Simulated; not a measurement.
Pr3+, configuration [Xe] 4f2.

All-electron calculation, scalar-relativistic Kohn-Sham, r2SCAN, spin-polarised, spherical densities, finite nucleus; open shells are filled with parallel spins first (spin-orbit coupling, left out, can overturn this in heavy ions); meta-GGA in the generalised Kohn-Sham scheme; Fermi nuclear charge, rms radius 4.8919 fm. Program: a radial shooting solver on a logarithmic mesh with Libxc functionals.

Energy parts (eV):
| part | energy |
|---|---|
| total | -251340.51 |
| kinetic | 266939.86 |
| electron-nucleus | -608077.32 |
| Hartree | 95658.54 |
| exchange-correlation | -5861.58 |

Orbitals (lengths in bohr, moments of r in powers of bohr; <r^-3> diverges for s and p1/2; r(90%) holds 90 % of the orbital's charge):
\begin{tabular}{lrrrrrr}
orbital & occ. & eigenvalue (eV) & <r^-3> & <1/r> & r(90%) & <r> \\ \hline
1s up & 1 & -41910.25 & - & 64.68 & 0.0435 & 0.02410 \\
1s down & 1 & -41910.25 & - & 64.68 & 0.0435 & 0.02410 \\
2s down & 1 & -6787.525 & - & 14.94 & 0.159 & 0.1030 \\
2s up & 1 & -6787.511 & - & 14.94 & 0.159 & 0.1030 \\
2p down & 3 & -6073.130 & 8483 & 14.11 & 0.147 & 0.09056 \\
2p up & 3 & -6073.122 & 8483 & 14.11 & 0.147 & 0.09056 \\
3s up & 1 & -1496.665 & - & 5.446 & 0.399 & 0.2719 \\
3s down & 1 & -1495.964 & - & 5.448 & 0.399 & 0.2718 \\
3p up & 3 & -1269.127 & 1719 & 5.145 & 0.405 & 0.2702 \\
3p down & 3 & -1268.423 & 1720 & 5.147 & 0.404 & 0.2701 \\
3d up & 5 & -949.8110 & 234.0 & 4.872 & 0.387 & 0.2476 \\
3d down & 5 & -949.2530 & 234.3 & 4.874 & 0.386 & 0.2474 \\
4s up & 1 & -325.9528 & - & 2.265 & 0.892 & 0.6218 \\
4s down & 1 & -323.9185 & - & 2.266 & 0.892 & 0.6216 \\
4p up & 3 & -251.0495 & 369.2 & 2.090 & 0.955 & 0.6579 \\
4p down & 3 & -248.9696 & 369.5 & 2.091 & 0.955 & 0.6576 \\
4d up & 5 & -143.4879 & 41.76 & 1.828 & 1.09 & 0.7233 \\
4d down & 5 & -141.3484 & 41.77 & 1.829 & 1.09 & 0.7234 \\
5s up & 1 & -67.1773 & - & 0.8985 & 2.10 & 1.470 \\
5s down & 1 & -66.0063 & - & 0.8889 & 2.12 & 1.483 \\
5p up & 3 & -48.0272 & 56.32 & 0.7803 & 2.41 & 1.670 \\
5p down & 3 & -47.1423 & 54.49 & 0.7709 & 2.44 & 1.686 \\
4f up & 2 & -30.0424 & 4.978 & 1.294 & 1.70 & 1.004 \\
4f down & 0 & -28.0697 & 4.896 & 1.280 & 1.75 & 1.021 \\
\end{tabular}

The highest occupied level is 4f up at -30.042 eV. The electron density at the nucleus is 4.334e+05 e/bohr^3 (large components only).

The run behind this took 0.21 s of wall time on one thread (processor not recorded).
